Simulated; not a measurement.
The numbers below are computed, except where a source is named.
Rn0.3+, 85.7 electrons, occupied as [Xe] 4f14 5d10 6s(up 1, down 0.7) 6p6 (fractional occupations, a model configuration). Level of theory: scalar-relativistic Kohn-Sham, LDA (Slater exchange, Perdew-Wang correlation), spin-polarised, spherical densities, point nucleus (a radial shooting solver on a logarithmic mesh with Libxc functionals).

Normalised radial functions P(r) = r R(r), r in bohr:

```
   r/bohr * 5p down, o 6s up (the largest magnitude, 1.28, reaches the edge; | marks zero, & curves that meet)
0.0009218                             *o
 0.001073                             *o
 0.001239                             *o
 0.001443                             *o
  0.00168                             *o
 0.001955                             *o
 0.002276                             * o
  0.00265                             * o
 0.003085                             * o
 0.003591                             |*o
 0.004181                             |*o
 0.004829                             |*o
 0.005621                             |*o
 0.006544                             | &
 0.007618                             | &
 0.008869                             | &
  0.01032                             | o*
  0.01202                             |o  *
  0.01399                             |o  *
  0.01629                             o    *
  0.01881                             o     *
   0.0219                            o|      *
   0.0255                           o |      *
  0.02968                          o  |       *
  0.03455                          o  |      *
  0.04023                          o  |      *
  0.04683                          o  |     *
  0.05452                           o |  *
  0.06347                            o|*
   0.0733                          *  |o
  0.08533                       *     | o
  0.09934                    *        |   o
   0.1156                   *         |    o
   0.1346                   *         |   o
   0.1567                      *      |  o
   0.1825                            *o
   0.2124                          o  |     *
   0.2473                       o     |           *
   0.2856                      o      |              *
   0.3325                        o    |             *
    0.387                            o|        *
   0.4506                             *   o
   0.5246                  *          |       o
   0.6107         *                   |         o
   0.7109   *                         |       o
   0.8276  *                          |   o
   0.9635     *                    o  |
    1.113          *        o         |
    1.295              o *            |
    1.508           o         *       |
    1.756           o             *   |
    2.044             o             * |
    2.379                o           *|
     2.77                    o        *
    3.225                        o    *
    3.754                          o  *
    4.335                            o*
    5.047                            o*
    5.875                             &
     6.84                             &
    7.963                             &
```

5p down: eigenvalue -131.03 eV, 3 radial nodes at r = 0.0652, 0.187, 0.450 bohr, <r> = 0.870 bohr, 90 % of the charge inside 1.25 bohr. 6s up: eigenvalue -25.129 eV, 5 radial nodes at r = 0.0173, 0.0702, 0.181, 0.402, 0.904 bohr, <r> = 1.84 bohr, 90 % of the charge inside 2.66 bohr.

Cost: the calculation behind this needed 0.31 s of wall time on one thread (processor not recorded).
